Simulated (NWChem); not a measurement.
```json
[
 {"": "A", "SMILES": "FB1C=CC=N1", "formula": "C3H3BFN", "geometry optimised at": "B3LYP/6-31G* (spherical d)"},
 {"": "B", "SMILES": "[F][Ba][SH]", "formula": "BaHSF", "geometry optimised at": "PBE0/def2-SVP"},
 {"": "C", "SMILES": "BrC(I)=C", "formula": "C2H2BrI", "geometry optimised at": "PBE0/def2-SVP"},
 {"": "D", "SMILES": "[F][Ba][Cl]", "formula": "BaClF", "geometry optimised at": "PBE0/def2-SVP"}
]
```

### Question
Rank by dipole moment, lowest first, as NWChem gives it at PBE/def2-SVP; def2 core potentials past Kr. Flexible species stand in one conformer each, which need not be the lowest.

### Answer
C (0.94 D), A (2.75 D), D (6.99 D), B (7.81 D)
